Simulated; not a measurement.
Reactions of `[SiH3]C=[CH][GaH2]`.

Isolated molecules relaxed with PBE0-D4/def2-TZVP; ΔE leaves out vibrations. CCSD(T)/CBS is the MP2 limit (def2-TZVPP, def2-QZVPP) plus CCSD(T) − MP2 in def2-TZVPP, frozen cores. This one scheme is used for every species. Double bonds are as drawn, so ΔE can hold a change between cis and trans. Elements past krypton have def2 core potentials. For Br, Ga, In outer-core shells are correlated without core-valence functions, which leaves a few kJ/mol of doubt a bond. Scalar relativity is left out up to krypton. One conformer a species, not always the lowest. Close contacts that the SMILES don't draw, and that count in the energies: S···Al 2.50 Å in `[CH3][AlH][CH2]S`; Ga···Cl 2.52 Å in `B[CH](Cl)[GaH2]`.

Q: Order these by ΔE at CCSD(T)/CBS, lowest first. (An estimate is asked.)
A. `[SiH3]/C=[CH]\[GaH2]` + CH₃SH → `C[S][GaH2]` + `C=C[SiH3]`
B. `[SiH3]/C=[CH]\[GaH2]` + `[CH3][AlH][CH2]S` → `[CH3][AlH][CH2][GaH2]` + `[SiH3]/C=C\S`
C. `[SiH3]/C=[CH]\[GaH2]` + `[CH3][In]([OH])[F]` → `[CH3][In]([OH])[GaH2]` + `F/C=C/[SiH3]`
D. `[SiH3]/C=[CH]\[GaH2]` + `[CH3][Al]([SH])[Br]` → `[CH3][Al]([GaH2])[Br]` + `[SiH3]/C=C\S`
E. `[SiH3]/C=[CH]\[GaH2]` + `[NH2][Al]([OH])[SH]` → `[NH2][Al]([SH])[O][SiH3]` + `C=[CH][GaH2]`
F. `[SiH3]/C=[CH]\[GaH2]` + `CCSS` → `CCSS[SiH3]` + `C=[CH][GaH2]`
G. `[SiH3]/C=[CH]\[GaH2]` + `BC([SiH3])Cl` → `B[CH](Cl)[GaH2]` + `[SiH3]/C=C/[SiH3]`
H. `[SiH3]/C=[CH]\[GaH2]` + CH₃OH → `C[O][GaH2]` + `C=C[SiH3]`

A: E (-114.5 kJ/mol), A (-103.2 kJ/mol), H (-69.5 kJ/mol), F (-61.4 kJ/mol), G (-36.3 kJ/mol), B (-16.2 kJ/mol), C (+71.5 kJ/mol), D (+130.7 kJ/mol).

Largest T1 diagnostic: 0.016, for `[CH3][In]([OH])[F]`.

Wall-clock times of runs on species here (6 to 13 atoms): PBE0-D4/def2-TZVPP single point (22 runs), 0.35 to 13 s each on 2 to 4 threads; PBE0-D4/def2-TZVP vibrational analysis (21 runs), 7.5 s to 9.5 min each on 2 to 4 threads, plus one NVIDIA H100 GPU for 4 of the runs. They ran on various AMD EPYC, Arm Neoverse and Intel Xeon processors (where recorded). Some hosts and some GPUs were shared, so the times are rough. The program was a development build.
